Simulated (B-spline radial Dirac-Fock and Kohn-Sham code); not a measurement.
## Po³⁹⁺: scattering cross sections and density moments

System: Po³⁹⁺ in the configuration [Kr] 4d9.

Calculated with a radial finite-basis atomic code, using Dirac-Fock densities.

- Sum of ⟨r⟩: 9.523 bohr
- Sum of ⟨r²⟩: 3.090 bohr²
- Sum of ⟨1/r⟩: 610.99 per bohr
- Langevin diamagnetic susceptibility: -2.45 × 10⁻⁶ cm³/mol
- Lamb shielding (α²/3)Σ⟨1/r⟩: 10850 ppm

Coherent scattering is the Thomson cross section weighted by f₀², without anomalous dispersion; incoherent scattering is Klein-Nishina weighted by S. The Lamb formula is the non-relativistic shielding expression. Electron correlation is left out. A dash stands where the photon energy is too low for the approximation behind that column; near and below the binding energies the other columns are rough too.

```csv
hν (keV),coherent (b),incoherent (b),incoherent per electron (b)
2,1330,–,–
10,1009,2.972,0.0660
20,589.5,7.144,0.159
30,378.6,10.26,0.228
100,66.59,16.37,0.364
200,20.19,15.91,0.353
500,3.768,12.43,0.276
1000,0.9926,9.328,0.207
```

Incoherent scattering overtakes coherent scattering between 200 and 500 keV.
